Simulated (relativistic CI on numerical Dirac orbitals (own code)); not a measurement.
# One change at a time: Ts LXXIX

Base calculation: Dirac-Coulomb-Breit CI, KLI orbitals optimised for each configuration, QED by a radiative potential, unscaled Slater integrals.

Configurations in the expansion (outside the closed core [Ar] 3d10): 4s²4p⁶4d³, 4s²4p⁶4d²4f, 4s²4p⁵4d⁴, 4s²4p⁵4d³4f, 4s4p⁶4d⁴, 4s4p⁶4d³4f, 4s²4p⁶4d4f5s, 4s²4p⁶4d²5s, 4s²4p⁶4d²5p, 4s²4p⁵4d³5s, 4s²4p⁶4d²5d, 4s²4p⁶4d²5f, 4s²4p⁶4d5s5p, 4s²4p⁶4d²5g, 4s²4p⁵4d³5p, 4s4p⁶4d²4f5s, 4p⁶4d⁴4f, 4s²4p⁶4d²6s, 4s4p⁶4d³5s, 4s²4p⁶4d²6p, 4s²4p⁶4d²6f, 4s²4p⁶4d²7p, 4s²4p⁶4d4f², 4s²4p⁶4f³, 4s²4p⁵4d4f³, 4s4p⁶4d4f³, 4s²4p⁶4f²5s, 4s²4p⁶4d5s², 4s²4p⁶4f5s², 4s²4p⁵4d4f5s², 4s4p⁶4d4f5s², 4s²4p⁶4d5p², 4s²4p⁶4f5p², 4s²4p⁵4d4f5p², 4s4p⁶4d4f5p², 4s²4p⁶5s5p². Double excitations out of closed p, d and f shells are left out; levels of such configurations are missing from the list, as are those of other unlisted configurations, and high levels can miss mixing partners. These lack a partner that the ground configuration has and come out too high: 4s²4p⁶4d²5p, 4s²4p⁵4d³5s, 4s²4p⁶4d²5d, 4s²4p⁶4d²5f, 4s²4p⁶4d²5g.

Variants: (1) Breit term removed; (2) only the first 3 configurations. Shifts of the energy above 4s²4p⁶4d³ ²D3/2, in eV, for the lowest level and the first level of each name with at least 55 % of one term (blank where a level changes its place among those of its configuration and J or its character, or is not in the variant):

```tsv
Level	Base	Δ(1)	Δ(2)
4s²4p⁶4d³ ²D3/2	0.000	0.000	0.000
4s²4p⁶4d³ ⁴F5/2	191.745	+2.903	-0.115
4s²4p⁶4d³ ⁴F7/2	390.050	+5.877	-0.203
4s²4p⁶4d³ ²H11/2	401.128	+6.815	+0.092
4s²4p⁶4d³ ²F7/2	407.729	+6.133	+0.213
4s²4p⁶4d²4f ⁴I°9/2	575.627	+4.682	-5.430
4s²4p⁵4d⁴ ²K°15/2	733.954	+8.561	-5.595
```

At this charge energies of transitions that change n are usually good to better than 1 %, and those within a shell (Δn = 0) to a few per cent.

Ionisation energy from the two ground configurations alone: base 6443.33 eV; Breit term removed 6451.68 eV.

LS names give the leading component of a level, which can be under half, so a name can repeat, a term be missing and a line seem to break the LS rules.

Run times: 3 timed runs behind this took 0.32 to 13 s of wall time each, on one thread of Arm Neoverse V1. The hosts were shared, so the times are rough.
